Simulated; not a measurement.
Reactions of `[NH2][Al]([Cl])[Br]`.

Calculated with an electronic-structure code (gas phase, PBE0-D4/def2-TZVP geometries, no zero-point term in ΔE). CCSD(T)/CBS adds triple-zeta CCSD(T) − MP2 to the extrapolated MP2 energy (def2 sets, frozen cores). This one scheme is used for every species. Functionals use def2-TZVPP. For Br, Ga, Se, V outer-core shells are correlated without core-valence functions, which leaves a few kJ/mol of doubt a bond. Scalar relativity is left out up to krypton. Each species was taken in one conformer, which may not be the lowest. Close contacts that the SMILES don't draw, and that count in the energies: Se···Al 2.75 Å in `[AlH2][BH]C[SeH]`.

```
                                                                                               reaction  PBE-D4 (kJ/mol)  CCSD(T)/CBS(def2) (kJ/mol)
                               `[NH2][Al]([Cl])[Br]` + `[BH2][AlH2]` → `[AlH2][BH][Al]([Cl])[Br]` + NH₃               70                          88
                                                    `[NH2][Al]([Cl])[Br]` + H₂ → `[NH2][AlH][Br]` + HCl              135                         141
        `[NH2][Al]([Cl])[Br]` + `[SiH3][CH2][AlH][Br]` → `[NH2][Al]([Br])[Br]` + `[SiH3][CH2][AlH][Cl]`                0                           0
                                            `[NH2][Al]([Cl])[Br]` + CH₃OH → `C[O][Al]([NH2])[Cl]` + HBr               31                          31
                    `[NH2][Al]([Cl])[Br]` + `[AlH2][BH]C[SeH]` → `[AlH2][BH][Al]([Cl])[Br]` + `NC[SeH]`              188                         201
            `[NH2][Al]([Cl])[Br]` + `[Cl][Ga]([Cl])[Cl]` → `[Cl][Al]([Cl])[Br]` + `[NH2][Ga]([Cl])[Cl]`                7                           1
                                               `[NH2][Al]([Cl])[Br]` + HBr → `[Cl][Al]([Br])[Br]` + NH₃              -60                         -61
                                             `[NH2][Al]([Cl])[Br]` + NH₃ → `[NH2][Al]([NH2])[Cl]` + HBr               75                          76
`[NH2][Al]([Cl])[Br]` + `[CH3][V]([CH3])(=[O])[F]` → `[CH3][Al]([NH2])[Br]` + `[CH3][V](=[O])([F])[Cl]`              -15                          -1
                                              `[NH2][Al]([Cl])[Br]` + H₂O → `[NH2][Al]([OH])[Br]` + HCl               34                          34
```

Largest T1 diagnostic: 0.031, for `[CH3][V](=[O])([F])[Cl]`, so its coupled-cluster energy is less sure.

Wall times of runs on species here (2 to 11 atoms): PBE-D4/def2-TZVPP single point (25 runs), 0.1 to 11 s each on 2 to 4 threads; PBE0-D4/def2-TZVPP single point (25 runs), 0.05 to 13 s each on 2 to 4 threads; PBE0-D4/def2-TZVP relaxation (25 runs), 0.15 s to 2 min each on 2 to 4 threads; CCSD(T)/def2-TZVPP single point (25 runs), 0.1 s to 13 min each on 2 to 4 threads, plus one NVIDIA H100 GPU for one of the runs; PBE0-D4/def2-TZVP vibrational analysis (23 runs), 0.15 s to 5.3 min each on 2 to 4 threads. They ran on various AMD EPYC, Arm Neoverse and Intel Xeon processors (where recorded). Some hosts and some GPUs were shared with other jobs. The program was a development build.
